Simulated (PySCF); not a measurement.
C2F2N (SMILES N#C[C](F)F), doublet (typed; the unrestricted solution is spin-contaminated), geometry from GFN2-xTB, with bond 4-1 at 2.0 times its length. Base run: HF/6-31G run with PySCF.

Geometry (Å):
```xyz
5

C      0.0026    -0.0683    -0.3352
C     -0.0079     0.2044     1.0032
F      1.1037    -0.1896    -1.0509
F     -2.1767    -0.4117    -1.7806
N     -0.0169     0.4357     2.1387
```
Charge 0, spin multiplicity 2.
Orbitals are unrestricted.
All else is at PySCF's defaults.
Base energy -328.61507 Eh.

The base run was repeated with changes; each row names its change, and settings that it needs were set with it.

| change | ΔE vs base (mEh) | SCF cycles | <S^2> | outcome |
|---|---|---|---|---|
| base | 0.000 | 38 | 1.214 | converged |
| DIIS = ADIIS | - | 50 | - | not converged |
| init_guess = huckel | 0.000 | 42 | 1.214 | converged |
| conv_tol_grad = 1e-3 | 0.000 | 38 | 1.214 | converged |
| conv_tol = 1e-4 | 1.630 | 22 | 1.043 | converged |
| level_shift = 0.1 (with mf.max_cycle = 100) | 0.000 | 36 | 1.214 | converged |
| init_guess = atom | 0.000 | 41 | 1.214 | converged |
| conv_tol = 1e-7 | 0.000 | 33 | 1.213 | converged |
| level_shift = 1.0 (with mf.max_cycle = 100) | - | 100 | - | not converged |
| DIIS = EDIIS | - | 50 | - | not converged |
| diis_space = 4 | - | 50 | - | not converged |
| level_shift = 0.5 (with mf.max_cycle = 100) | - | 100 | - | not converged |
| diis_space = 2 | - | 50 | - | not converged |

Open shells are given as the SCF converged; they aren't shown to be the lowest states, and a large step between rows can be another state.
